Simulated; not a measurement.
Question: These are the eigenvalues of the occupied orbitals of an atom or ion with whole-number occupations (eV). Method: scalar-relativistic Kohn-Sham, BLYP, spin-unpolarised, spherical densities, finite nucleus; Fermi nuclear charge, rms radius of each element as measured or else 0.836 A^(1/3) + 0.57 fm; computed with a radial shooting solver on a logarithmic mesh with Libxc functionals.

| orbital | eigenvalue |
|---|---|
| 1s | -201841.4 |
| 2s | -41465.29 |
| 2p | -30735.44 |
| 3s | -11163.72 |
| 3p | -8309.133 |
| 3d | -6640.711 |
| 4s | -3218.576 |
| 4p | -2295.875 |
| 4d | -1661.769 |
| 4f | -1082.047 |
| 5s | -850.8635 |
| 5p | -542.2718 |
| 5d | -309.7420 |
| 6s | -162.2677 |
| 5f | -98.1769 |
| 6p | -77.3487 |
| 6d | -16.9649 |
| 7s | -15.3402 |
| 7p | -3.1767 |

Which element is it, and in what charge state? The configuration may be excited.

Answer: Z = 114, flerovium, charge 0: Fl in [Rn] 5f14 6d10 7s2 7p2. The list shows which subshells hold electrons but not how many an open one holds; the 1s level, -7417.5 hartree, gives Z - s = 121.8 by -(Z - s)^2/2, which with screening and relativity narrows Z to a few neighbours, and the depths of the outer levels then fix element, charge and occupations together.

Time and hardware: the run behind this took 0.2 s on one thread (processor not recorded).
